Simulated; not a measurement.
Geometry optimisation, DFT PBE-D3(BJ), scalar-relativistic, plane waves, PAW.

Input:

```yaml
accuracy: low
crystal:
  lattice:
    - [7.763936, 0.0, 0.0]
    - [0.0, 7.763936, 0.0]
    - [0.0, 0.0, 7.763936]
  atoms:
    - { symbol: S, position: [0.0243289, 0.9582043, 0.2814482] }
    - { symbol: O, position: [0.192506, 1.032811, 0.2332069] }
    - { symbol: O, position: [0.0135491, 0.8348263, 0.425804] }
    - { symbol: S, position: [0.5835333, 0.65557, 0.2875721] }
    - { symbol: O, position: [0.5858348, 0.5774608, 0.1141634] }
    - { symbol: O, position: [0.5970767, 0.5445824, 0.4414398] }
    - { symbol: S, position: [0.7434716, 0.9637051, 0.9476823] }
    - { symbol: O, position: [0.8971227, 1.0446304, 0.8700979] }
    - { symbol: O, position: [0.6458862, 0.8329995, 0.8498556] }
    - { symbol: S, position: [0.1177442, 0.4815345, 0.4811956] }
    - { symbol: O, position: [0.2617225, 0.4331327, 0.5956703] }
    - { symbol: O, position: [0.078033, 0.374731, 0.3289033] }
    - { symbol: S, position: [0.2955144, 0.7708177, 0.9685484] }
    - { symbol: O, position: [0.2709662, 0.8431395, 0.7943535] }
    - { symbol: O, position: [0.1634714, 0.655656, 1.0425712] }
    - { symbol: H, position: [0.2651819, 0.1477214, 0.7390959] }
    - { symbol: H, position: [0.2961613, 0.1340893, 0.6503859] }
    - { symbol: H, position: [0.9493067, 0.4423075, 0.049238] }
    - { symbol: H, position: [0.9194525, 0.4904547, 0.1254324] }
    - { symbol: H, position: [0.3264558, 0.1673703, 0.9824785] }
    - { symbol: H, position: [0.3940978, 0.2257571, 0.9503763] }
    - { symbol: H, position: [0.7696891, 0.2151886, 0.3301904] }
    - { symbol: H, position: [0.707448, 0.1477045, 0.3544177] }
    - { symbol: H, position: [0.4439258, 0.3049355, 0.3767188] }
    - { symbol: H, position: [0.4448123, 0.2632964, 0.2913935] }
basis:
  ecutwfc: 420.0
kpoints:
  mp_grid: { grid: [1, 1, 1] }
hamiltonian:
  xc: pbe
  dispersion: d3bj
scf:
  occupations: { method: fermi_dirac, width: 0.05 }
  lower_state_search: "off"
relax:
  f_tol: 0.3
  max_steps: 15
  adjacent_minimum: "off"
```

Launched with:

```bash
$ dft run input.yaml --threads 1 --pin off --max-ram 3072MiB --backend cpu --events-out ev --progress --plain --runs-dir out
```

Task: Where does it end, and by what steps?

Result: The run ended unconverged. Limits of this set-up: coarse k mesh, low accuracy level. After 14 steps the energy has fallen by 1.751 eV; O5 moved furthest, 1.42 Å.

```
step  energy less start (eV)  largest force component (eV/Å)  accepted
   0                  0.0000                           1.370       yes
   1                 -0.5590                           1.789       yes
   2                 -0.7817                           1.501       yes
   3                 -0.9758                           1.895       yes
   4                 -1.1896                           0.741       yes
   5                 -1.2828                           1.892       yes
   6                 -1.3817                           1.366       yes
   7                 -1.4886                           0.763       yes
   8                 -1.5718                           0.452       yes
   9                 -1.6223                           0.666       yes
  10                 -1.6306                           1.261       yes
  11                 -1.6364                           1.460       yes
  12                 -1.7259                           0.337       yes
  13                 -1.7295                           0.751       yes
  14                 -1.7512                           0.690       yes
```

```xyz
25
Lattice="7.7639 0.0000 0.0000 0.0000 7.7639 0.0000 0.0000 0.0000 7.7639" Properties=species:S:1:pos:R:3
S 0.407 7.311 2.336
O 1.852 7.373 2.177
O -0.126 6.381 3.336
S 4.234 5.318 3.365
O 4.606 5.424 1.954
O 4.940 4.327 4.168
S 6.757 7.616 6.556
O 7.293 8.801 5.905
O 5.591 6.958 5.974
S 0.240 3.455 4.269
O 1.590 3.808 4.737
O 0.173 2.630 3.061
S 2.439 5.305 7.186
O 2.018 6.522 6.504
O 1.543 4.753 8.196
H 2.728 0.810 5.002
H 2.970 1.125 4.361
H 6.510 3.183 -0.060
H 6.133 3.563 0.468
H 2.839 1.658 7.595
H 3.297 1.914 7.054
H 5.628 1.263 3.008
H 5.228 0.700 3.303
H 3.221 2.473 2.602
H 3.192 2.473 1.852
```

The run took 48 s on 1 thread of Arm Neoverse V1, on a shared host, peak memory 0.43 GiB.
